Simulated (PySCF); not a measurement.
C3H9NSSi.
Structure used (GFN2-xTB), in Å, numbered top down from 1:
```
atom  x, y, z in Å
C1    -2.560    0.196    0.341
N2    -2.330   -1.049   -0.306
C3    -1.223   -1.333   -0.825
Si4    0.370   -0.302   -0.977
S5     1.202    0.006    0.979
C6     2.804    0.731    0.513
H7    -3.420    0.671   -0.134
H8    -2.827   -0.011    1.378
H9    -1.695    0.874    0.315
H10   -1.181   -2.319   -1.280
H11    0.173    1.010   -1.596
H12    1.339   -1.076   -1.751
H13    3.326    0.955    1.436
H14    3.373    0.014   -0.072
H15    2.643    1.642   -0.055
```

Method used: PBE0/def2-SVPD in PySCF (dipole) on a GFN2-xTB geometry, gas phase.

Masses are those of the commonest isotopes; rigid-rotor values at the optimised geometry. The values belong to one conformer with, in the numbering `[CH3:1]/[N:2]=[CH:3]\[SiH2:4][S:5][CH3:6]`, N2–C3–Si4–S5 67°, C3–Si4–S5–C6 171°.

(1) Give the principal moments of inertia and the rotational constants in MHz.

(2) Classify the top.

(3) Is it planar, by Δ = Ic − Ia − Ib?

(4) Which types of transition are allowed, and where do some lines up to J = 3 fall?

(5) Estimate the classical rotational partition function at 10 K, 200 K and 500 K.

Answers

(1) Ia = 106.31, Ib = 426.68, Ic = 483.14 u·Å²; 505379 MHz·u·Å²/I gives A = 4754, B = 1184, C = 1046 MHz.

(2) A near-prolate asymmetric top; Ray's κ = -0.925.

(3) Not planar: Δ = Ic − Ia − Ib = -49.85 u·Å². For a rigid frame Δ = −2 Σ m c², so Σ m c² = 24.92 u·Å² lies off the ab plane: 9.24 from hydrogen and 15.69 from heavier atoms. The atom farthest from that plane is 1.76 Å away.

(4) The dipole components are |μa| = 1.60 D, |μb| = 0.64 D, |μc| = 1.35 D. Intensities carry the squares of the components, which stand as 1.00 : 0.16 : 0.72 (a : b : c). Some lines, for components of 0.1 D or more:

```tsv
type	branch	J(Ka,Kc)	MHz	lower level (cm⁻¹)
a	Q	2(1,1) ← 2(1,2)	415	0.338
b	R	2(0,2) ← 1(1,1)	888	0.193
b	R	3(0,3) ← 2(1,2)	3241	0.338
c	Q	2(1,2) ← 2(0,2)	3435	0.223
b	Q	1(1,0) ← 1(0,1)	3708	0.074
b	Q	2(1,1) ← 2(0,2)	3850	0.223
b	Q	3(1,2) ← 3(0,3)	4071	0.446
c	R	1(1,0) ← 0(0,0)	5938	0.000
a	R	3(0,3) ← 2(0,2)	6676	0.223
a	R	3(2,2) ← 2(2,1)	6691	0.709
a	R	3(1,2) ← 2(1,1)	6897	0.351
c	R	2(1,1) ← 1(0,1)	8307	0.074
b	R	3(1,3) ← 2(0,2)	9916	0.223
c	Q	2(2,1) ← 2(1,1)	10708	0.351
c	R	3(1,2) ← 2(0,2)	10747	0.223
c	R	2(2,1) ← 1(1,1)	15446	0.193
b	R	3(2,2) ← 2(1,1)	17399	0.351
c	R	3(2,2) ← 2(1,2)	17815	0.338
c	Q	3(3,1) ← 3(2,1)	18175	0.933
b	Q	3(3,0) ← 3(2,1)	18176	0.933
b	R	3(3,1) ← 2(2,0)	24883	0.709
c	R	3(3,0) ← 2(2,0)	24883	0.709
c	R	3(3,1) ← 2(2,1)	24887	0.709
```

(5) Point group C1, symmetry number σ = 1; q = (√π/σ)·√((kT/h)³/(ABC)), k/h = 20836.6 MHz/K: 2200 at 10 K, 196000 at 200 K, 777000 at 500 K.

No frequency check. Zero-point vibration and centrifugal distortion are left out. A rigid rotor knows nothing of internal rotation, which can split or shift real lines. Quadrupole hyperfine structure (14N) is left out.

Time and hardware: the TDDFT PBE0/def2-SVPD run behind this (15 atoms in its input) took 41 s of wall time on one thread (processor not recorded).
